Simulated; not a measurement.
Reactions of `[CH3][Ta](=[O])([F])[F]`.

Isolated molecules relaxed with PBE0-D4/def2-TZVP; ΔE leaves out vibrations. CBS: MP2 limit from def2 TZ/QZ plus the TZ coupled-cluster correction, frozen cores. This one scheme is used for every species. Functionals use def2-TZVPP. Elements past krypton have def2 core potentials. For Ge, Ta outer-core shells are correlated without core-valence functions, which leaves a few kJ/mol of doubt a bond. Scalar relativity is left out up to krypton. One conformer a species, not always the lowest.

```csv
reaction,r2SCAN-D4 (kJ/mol),CCSD(T)/CBS(def2) (kJ/mol)
`[CH3][Ta](=[O])([F])[F]` + `COC` → `C[O][Ta](=[O])([F])[F]` + `CC`,-196,-195
`[CH3][Ta](=[O])([F])[F]` + `C[O][Zn][NH2]` → `[CH3][Ta]([NH2])(=[O])[F]` + `C[O][Zn][F]`,31,17
`[CH3][Ta](=[O])([F])[F]` + `OCC[SiH2]S` → `[O]=[Ta]([OH])([F])[F]` + `CCC[SiH2]S`,-185,-184
`[CH3][Ta](=[O])([F])[F]` + `[F][GeH]([F])[F]` → `[O]=[Ta]([F])([F])[F]` + `[CH3][GeH]([F])[F]`,-112,-107
```

Largest T1 diagnostic: 0.020, for `[O]=[Ta]([F])([F])[F]`.

Wall times of runs on species here: PBE0-D4/def2-TZVP vibrational analysis (10 runs), 14 s to 2.6 min each. They ran on 2 to 4 threads of various AMD EPYC, Arm Neoverse and Intel Xeon processors (where recorded), plus one NVIDIA H100 GPU for one of the runs. Some shared hosts and GPUs; development build.
